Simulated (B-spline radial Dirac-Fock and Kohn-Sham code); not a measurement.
# Rf⁵⁺: input and output of one calculation

ΔSCF core binding energies without Breit or QED terms, calculated with a radial B-spline solver. Keys: rel is the Hamiltonian (dirac, or spin-free x2c and nr, where L3 and M5 stand for the whole 2p and 3d shells), method is hf or an exchange,correlation pair (spin-unpolarised, also for the hole states), nuc the nuclear model, radius_factor scales its radius, rmax is the box in bohr, h the logarithmic mesh step, order the B-spline order, points the quadrature points per cell, c_factor scales the speed of light, and damp, ndamp, maxit and tol steer the iteration. The run stops when the commutator error falls below 10·tol·max(1, Z/10), or the numerical noise floor, and the energy has settled to about 1e-8 Ha; the virial ratio is −V/T.

Input (task.json):

```json
{"items": [{"Z": 104, "q": 5, "cfg": [[1, 0, 2], [2, 0, 2], [2, 1, 6], [3, 0, 2], [3, 1, 6], [3, 2, 10], [4, 0, 2], [4, 1, 6], [4, 2, 10], [4, 3, 14], [5, 0, 2], [5, 1, 6], [5, 2, 10], [5, 3, 13], [6, 0, 2], [6, 1, 6]], "A": 267, "rrms": 5.9532, "do": "settings", "holes": ["K", "L3", "M5"],
  "settings": [{"rel": "dirac", "method": "hf", "nuc": "fermi", "radius_factor": 1.0, "rmax": 45.0, "h": 0.3, "order": 8, "points": 10, "c_factor": 1.0, "maxit": 83, "damp": 0.97, "ndamp": 100, "tol": 1e-08}]}]}
```

Command: `python xray2_run.py task.json out`

Ground-state iterations:

```
iter   energy (Ha)        error
   1   -38665.65314603  6.20e+00
   2   -38680.61894094  7.74e-01
   3   -38681.23542050  7.37e-01
   4   -38681.80156790  7.02e-01
   5   -38682.32123067  6.68e-01
   6   -38682.79798576  6.35e-01
   7   -38683.23515658  6.04e-01
   8   -38683.63582986  5.74e-01
   9   -38684.00287064  5.46e-01
  10   -38684.33893689  5.18e-01
  11   -38684.64649297  4.92e-01
  12   -38684.92782238  4.71e-01
  13   -38685.18504003  4.50e-01
  14   -38685.42010305  4.30e-01
  15   -38685.63482171  4.11e-01
  23   -38686.79626430  2.85e-01
  31   -38687.34449512  1.97e-01
  39   -38687.59892763  1.36e-01
  47   -38687.71617468  9.54e-02
  55   -38687.77036932  6.88e-02
  63   -38687.79572814  4.98e-02
  71   -38687.80782892  3.63e-02
  79   -38687.81374707  2.67e-02
  83   -38687.81548204  2.30e-02
```

The ground state had not converged after 83 iterations, with total energy -38687.81548 Ha, virial ratio 1.75455 and highest orbital energy -83.08 eV. ΔSCF binding energies: K (1s) 158012.3 eV, L3 (2p3/2) 23028.5 eV, M5 (3d5/2) 5094.2 eV (not all states converged, so these are not final).

Q: One setting is unsound. Which, and why?

A: damp is so close to 1 that the orbitals hardly move in each step. With the default settings (Dirac Hartree-Fock): The ground state converged in 11 iterations, with total energy -38687.82011 Ha, virial ratio 1.75447 and highest orbital energy -84.04 eV. ΔSCF binding energies: K (1s) 158012.2 eV, L3 (2p3/2) 23028.4 eV, M5 (3d5/2) 5094.0 eV.
